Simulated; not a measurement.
Reactions of `C=C[SiH2]O[SiH](F)F`.

Calculated with an electronic-structure code (gas phase, PBE0-D4/def2-TZVP geometries, no zero-point term in ΔE). CBS: MP2 limit from def2 TZ/QZ plus the TZ coupled-cluster correction, frozen cores. This one scheme is used for every species. DFT in def2-TZVPP. Elements past krypton have def2 core potentials. For As, Ge, In, Sn outer-core shells are correlated without core-valence functions, which leaves a few kJ/mol of doubt a bond. Scalar relativity is left out up to krypton. One conformer a species, not always the lowest.

```csv
reaction,ωB97M-V (kJ/mol),B2PLYP (kJ/mol),CCSD/CBS(def2) (kJ/mol)
`C=C[SiH2]O[SiH](F)F` + `[OH][GeH3]` → `C=[CH][GeH2][OH]` + `F[SiH](F)O[SiH3]`,17,13,13
`C=C[SiH2]O[SiH](F)F` + `CC(C)C=N` → `C=C[SiH2]C=N` + `CC(C)O[SiH](F)F`,178,180,184
`C=C[SiH2]O[SiH](F)F` + `C[SiH2][SiH2]F` → `C[SiH2][SiH](F)F` + `C=C[SiH2]O[SiH2]F`,16,15,17
`C=C[SiH2]O[SiH](F)F` + arsine → `C=C[SiH2][AsH2]` + `O[SiH](F)F`,82,83,84
`C=C[SiH2]O[SiH](F)F` + `[F][InH][Cl]` → `F[SiH2]O[SiH](F)F` + `C=[CH][InH][Cl]`,-73,-76,-79
`C=C[SiH2]O[SiH](F)F` + `CC(C)Cl` → `C=C[SiH2]Cl` + `CC(C)O[SiH](F)F`,35,38,40
`C=C[SiH2]O[SiH](F)F` + `[OH][SnH3]` → `O[SiH2]O[SiH](F)F` + `C=[CH][SnH3]`,-69,-70,-71
`C=C[SiH2]O[SiH](F)F` + `N[SiH](Cl)Cl` → `C=C[SiH2]N[SiH](Cl)Cl` + `O[SiH](F)F`,49,56,53
`C=C[SiH2]O[SiH](F)F` + `C#C[SiH2]F` → `C#C[SiH](F)F` + `C=C[SiH2]O[SiH2]F`,12,11,12
`C=C[SiH2]O[SiH](F)F` + `O[SiH2]O` → `O[SiH2]O[SiH](F)F` + `C=C[SiH2]O`,6,5,6
```

Problem. Give the CCSD(T)/CBS values in the same order. (Best estimate.)

Solution. The program gave: 13, 183, 17, 80, -78, 40, -70, 50, 12, 6 kJ/mol.

Largest T1 diagnostic: 0.015, for `[F][InH][Cl]`.

Wall-clock times of runs on species here (4 to 15 atoms): PBE0-D4/def2-TZVPP single point (27 runs), 0.35 to 5.5 s each on 2 to 4 threads, plus one NVIDIA H100 GPU for 4 of the runs; PBE0-D4/def2-TZVP vibrational analysis (18 runs), 4.7 s to 4.4 min each on 2 to 4 threads, plus one NVIDIA H100 GPU for one of the runs. They ran on various AMD EPYC, Arm Neoverse and Intel Xeon processors (where recorded). Some hosts and some GPUs were shared, and the program was a development build.
